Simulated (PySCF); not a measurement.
CH$_{3}$Mg (SMILES [CH3][Mg]), doublet, at a GFN2-xTB geometry (such geometries of metal compounds can be far from the true shape) (the spin is typed, not shown lowest).

The PySCF input:
```python
from pyscf import gto, scf, dft

mol = gto.Mole()
mol.atom = '''
    Mg   -0.700419   -0.423454   -0.556852
    C     0.841486    0.508739    0.669003
    H     1.390797   -0.243239    1.246445
    H     0.402423    1.222356    1.375140
    H     1.562897    1.049899    0.046616
'''
mol.basis = '6-31g*'
mol.charge = 0
mol.spin = 1
mol.verbose = 3
mol.build()

mf = dft.UKS(mol)
mf.xc = 'pbe'
mf.kernel()
```

Task: What does this run give for the HOMO energy, number of basis functions, nuclear repulsion energy, Mulliken (on the basis functions themselves) charges in atom order, dipole moment?

Result: 
```
Quantity                                                                                                   Result
------------------------------------------------------------------  ---------------------------------------------
HOMO energy                                                                                              -3.80 eV
number of basis functions                                                                                      38
nuclear repulsion energy                                                                               33.9562 Eh
Mulliken (on the basis functions themselves) charges in atom order  Mg1 0.24, C2 -0.75, H3 0.17, H4 0.17, H5 0.17
dipole moment                                                                                              0.29 D
```

These values belong to the state on which the SCF converged, which isn't shown to be the lowest.
